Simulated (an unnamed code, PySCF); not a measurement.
Energy difference R1 → P1 + P2, each structure at its B3LYP-D3(BJ)/def2-SVP stationary point, reached from a drawn start (curvature not checked).
R1: C5H10O4 (SMILES COC(=O)OCC(C)O), charge 0, multiplicity 1.
P1, C4H6O3 (SMILES CC1COC(=O)O1) (charge 0, multiplicity 1):
```xyz
13

C      1.527     0.205     0.378
C      0.359     0.000    -0.572
C     -0.649    -1.071    -0.115
O     -1.674    -0.306     0.512
C     -1.589     0.991     0.119
O     -2.385     1.835     0.379
O     -0.462     1.177    -0.612
H      1.165     0.354     1.408
H      2.110     1.089     0.082
H      2.189    -0.675     0.364
H      0.716    -0.186    -1.595
H     -1.079    -1.634    -0.960
H     -0.229    -1.778     0.614
```
P2: CH4O (SMILES CO), charge 0, multiplicity 1.

P less R. No zero-point or thermal terms. One arrangement of each flexible species, with no search for the lowest.

Cores are frozen in the correlated methods.

The values were computed with the unnamed code with Gaussian orbitals; PySCF for the D3/D4 terms. All values are computed, each at the level named.

**Question.** What reaction energy does HF/cc-pVQZ give?

**Answer.** 6.0 kcal/mol

**Question.** What is the computed reaction energy (CCSD(T)/cc-pVDZ)?

**Answer.** 9.8 kcal/mol

**Question.** Predict the reaction energy from B3LYP-D4/def2-TZVPP.

**Answer.** 8.7 kcal/mol
